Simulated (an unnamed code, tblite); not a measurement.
Two members of one family (Series [Co(III)(acac)2X2]) that differ in charge, which shifts all levels, computed with the unnamed code in the gas phase. The two geometries come from different levels. Singlets are spin-restricted. Levels of anions in sets without diffuse functions are rough. Names give formal oxidation states. A dash marks a value that wasn't run or was left out as unsound. The structures are stationary points that may keep the symmetry of their start. Remarks come from the PBE and PBE0 runs and from stability tests at other levels; not every state was tested. HOMO above LUMO (over both spins in singlets and doublets, within one spin in higher multiplets; at PBE or PBE0), or a gap under 0.15 eV within one spin, warns that the state may not be the lowest or that an electron is smeared out.

First: trans-[Co(NCS)2(acac)2]- (singlet, charge -1, PBE-D4/def2-SVP geometry).

```csv
atom,x (Å),y (Å),z (Å)
Co1,-0.002,-0.003,-0.001
N2,-0.629,-1.171,-1.333
C3,-0.982,-1.894,-2.212
S4,-1.476,-2.886,-3.406
N5,0.625,1.165,1.331
C6,0.989,1.898,2.197
S7,1.496,2.904,3.374
O8,0.591,-1.496,1.029
C9,-0.136,-2.096,1.886
C10,0.553,-3.262,2.569
C11,-1.468,-1.774,2.224
C12,-2.187,-0.710,1.639
C13,-3.612,-0.436,2.075
O14,-1.756,0.089,0.746
H15,-0.092,-3.753,3.322
H16,0.857,-4.005,1.803
H17,1.481,-2.901,3.058
H18,-1.971,-2.383,2.987
H19,-3.964,-1.150,2.843
H20,-4.280,-0.486,1.191
H21,-3.679,0.598,2.473
O22,-0.594,1.489,-1.032
C23,0.133,2.094,-1.885
C24,-0.559,3.253,-2.574
C25,1.467,1.774,-2.221
C26,2.184,0.708,-1.637
C27,3.616,0.444,-2.061
O28,1.751,-0.094,-0.748
H29,0.095,3.759,-3.309
H30,-1.470,2.881,-3.086
H31,-0.892,3.984,-1.810
H32,1.971,2.386,-2.980
H33,3.958,1.140,-2.849
H34,3.700,-0.599,-2.427
H35,4.280,0.532,-1.176
```

```
              level  HOMO (eV)  LUMO (eV)  gap (eV)  vertical IE (eV)
    PBE-D4/def2-SVP      -1.19       0.04      1.24                 –
r2SCAN-D4/def2-TZVP      -1.84       0.04      1.88              3.76
     B3LYP-D4/6-31G      -2.43       1.11      3.54                 –
   PBE0-D4/def2-SVP      -2.57       1.22      3.78                 –
  PBE0-D4/def2-TZVP      -2.84       1.14      3.98              4.26
```

Metal–donor distances: 2 × N 1.88 Å, 4 × O 1.91 Å. The relaxed triplet lies at 0.64 eV (HSE06-D4/def2-TZVP) to 0.87 eV (ωB97X-V/def2-TZVP) from the singlet. The relaxed quintet lies at 0.43 eV (RPA@PBE/def2-SVP) to 1.01 eV (PBE-D4/def2-TZVP) from the singlet. Remarks: restricted SCF unstable in HF, gap within one spin near zero at PBE or PBE0 (neutral doublet).

Second: trans-[Co(NH3)2(acac)2]+ (singlet, charge 1, r2SCAN-D4/def2-SVP geometry).

```xyz
37

Co    0.0004   -0.0002   -0.0008
N    -0.6796    0.4190    1.7745
H    -0.2895   -0.1985    2.4937
H    -1.6983    0.3199    1.7951
H    -0.4399    1.3824    2.0243
N     0.6813   -0.4195   -1.7757
H     0.2851    0.1933   -2.4963
H     0.4481   -1.3854   -2.0229
H     1.6986   -0.3121   -1.7974
O     0.3317    1.8289   -0.3106
C    -0.3932    2.5944   -1.0377
C     0.1526    3.9784   -1.2306
C    -1.6175    2.2232   -1.6221
C    -2.2560    0.9932   -1.3749
C    -3.6307    0.7275   -1.9128
O    -1.7536    0.0360   -0.6870
H    -0.5046    4.6059   -1.8439
H     0.3000    4.4527   -0.2468
H     1.1490    3.9173   -1.6982
H    -2.1443    2.9622   -2.2270
H    -4.0263    1.5745   -2.4857
H    -4.3112    0.4997   -1.0766
H    -3.6076   -0.1719   -2.5482
O    -0.3308   -1.8294    0.3089
C     0.3928   -2.5941    1.0387
C    -0.1526   -3.9788    1.2285
C     1.6155   -2.2217    1.6265
C     2.2551   -0.9931    1.3746
C     3.6286   -0.7266    1.9150
O     1.7544   -0.0365    0.6853
H     0.4907   -4.5978    1.8671
H    -1.1618   -3.9196    1.6643
H    -0.2663   -4.4634    0.2452
H     2.1406   -2.9602    2.2327
H     4.0208   -1.5695    2.4977
H     3.6058    0.1782    2.5431
H     4.3126   -0.5084    1.0801
```

**Question.** Estimate the same table for the second.

**Answer.** 
```tsv
level	HOMO (eV)	LUMO (eV)	gap (eV)	vertical IE (eV)
PBE-D4/def2-SVP	-8.31	-6.26	2.04	–
r2SCAN-D4/def2-TZVP	-8.82	-6.16	2.65	10.91
B3LYP-D4/6-31G	-9.55	-5.00	4.56	–
PBE0-D4/def2-SVP	-9.97	-5.04	4.93	–
PBE0-D4/def2-TZVP	-9.99	-5.04	4.95	11.42
```

Metal–donor distances: 2 × N 1.95 Å, 4 × O 1.88 Å. The relaxed triplet lies at 0.83 eV (PBE0-D4/def2-TZVP) to 1.07 eV (PBE-D4/def2-TZVP) from the singlet. The relaxed quintet lies at 0.81 eV (PBE0-D4/def2-TZVP) to 1.40 eV (PBE-D4/def2-TZVP) from the singlet. Remarks: restricted SCF unstable in HF.

Time and hardware: On AMD EPYC 7R13, PBE-D4/def2-SVP single point in the unnamed code (2 runs, 35 to 37 atoms), 3.7 s each on one NVIDIA H100 GPU, with 2 threads; B3LYP-D4/6-31G single point in the unnamed code (2 runs, 35 to 37 atoms), 3.8 to 4.5 s each on one NVIDIA H100 GPU, with 2 threads; r2SCAN-D4/def2-TZVP single point in the unnamed code (9 runs, 35 to 37 atoms), 5 to 61 s each on one NVIDIA H100 GPU, with 2 threads; PBE0-D4/def2-TZVP single point in the unnamed code (9 runs, 35 to 37 atoms), 5.5 to 32 s each on one NVIDIA H100 GPU, with 2 threads; PBE-D4/def2-SVP relaxation in the unnamed code (35 atoms), 19 s on one NVIDIA H100 GPU, with 2 threads; wB97X-V/def2-TZVP single point in the unnamed code (4 runs, 35 atoms), 11 to 48 s each on one NVIDIA H100 GPU, with 2 threads. This isn't a like-for-like benchmark. The hosts and some GPUs were shared, and the unnamed code was a development build.
